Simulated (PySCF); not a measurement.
What moves σ(N)?

GIAO PBE0/pcSseg-1 on GFN2-xTB geometries (PySCF 2.14, gas phase, non-relativistic):

```tsv
SMILES	IAO charge (e) of N	σ(N) (ppm)
C=NC[SiH2][SiH2]O	-0.231	-119.6
C=NC[SiH2][Si@H](O)C1CC1	-0.231	-121.2
C=NC[SiH2][Si@@H](O)C[SiH3]	-0.233	-121.9
C=NC[SiH2][Si@H](O)C(=O)O	-0.229	-117.3
C=NC[SiH2][Si@H](O)OC	-0.243	-126.5
C=C[Si@H](O)[SiH2]CN=C	-0.231	-120.7
C=NC[SiH2][Si@@H](O)C=O	-0.255	-134.2
C=NC[SiH2][Si@@H](O)C(C)=O	-0.244	-133.4
```

(1) Fit σ(N) as a line in the IAO charge of N. How well does it hold?

(2) A further member, `C=NC[SiH2][SiH](O)O`, has x = -0.246. What does the line predict, and what does the calculation give?

## Answers

(1) σ = 30.2 + 651.8 x, with x in e; correlation +0.94, rms deviation 2.0 ppm, largest 4.6 ppm at `C=NC[SiH2][Si@@H](O)C(C)=O`. A charge says how many electrons sit at the atom, not how easily they circulate, so such a line holds only within like compounds.

(2) The line gives -130.1 ppm; the calculation -124.9 ppm, a difference of 5.2 ppm, outside the usual scatter of the fit.

Timing: 9 timed runs behind this (PBE0/pcSseg-1 NMR shielding; inputs of 15 to 22 atoms) took 16 to 76 s of wall time each (median 49 s), on one thread of Arm Neoverse V1 or Arm Neoverse V2. The hosts were shared, so the times are rough.
